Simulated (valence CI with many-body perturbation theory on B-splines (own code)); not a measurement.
**Questions on Ac75+**

Level of theory: relativistic CI+MBPT: four valence electrons over a frozen Dirac-Fock core [Ne], radial functions for each j: 11 s, 11 p, 9 d, 7 f, 5 g, 2 h, 1 i, with the one-electron correlation potential Σ1, the two-electron term Σ2, the three-electron term Σ3, Breit, model QED; selected CI, second order for the rest (own B-spline code, finite nucleus).

No measured spectrum was set against this ion. As an estimate, large intervals hold to a few tenths of a per cent, small ones and those within an open d or f shell to about a per cent.

Levels are named by their leading jj configuration (3d3/2^4 stands for four electrons in 3d with j = 3/2), which in mixed levels can hold well under half, so a name can repeat and another be missing.

Rates and lifetimes use the calculated energies. Strong lines usually hold to 10 to 20 %, long lifetimes can be off by a factor of two.

**Question.** What is the ground level?

**Answer.** (3s^2 3p1/2^2) J=0, composition 68 % 3s²3p² ³P + 32 % 3s²3p² ¹S.

**Question.** Name the longest-lived excited levels whose lifetime is computed, and their main decay.

**Answer.** (3s^2 3p1/2 3p3/2) J=2 at 881.0 eV lives 6.11 ns, mostly by E2 to (3s^2 3p1/2^2) J=0; (3s^2 3p1/2 3p3/2) J=1 at 869.8 eV lives 253 ps, mostly by M1 to (3s^2 3p1/2^2) J=0.

**Question.** Where does the other parity begin?

**Answer.** At (3s 3p1/2^2 3p3/2) J=2, 1100.8 eV.

**Question.** What are the static dipole polarisabilities of the lowest levels?

**Answer.** (3s^2 3p1/2^2) J=0 0.000750 bohr³, of which the core gives 1.87e-05.

**Question.** What is the ionisation energy?

**Answer.** 10485 eV; NIST lists 10480 ± 100 eV (theoretical).

Time and hardware: the run behind this took 2.4 min on one thread of Intel Xeon 6975P-C (Granite Rapids). The host was shared, so the time is rough.
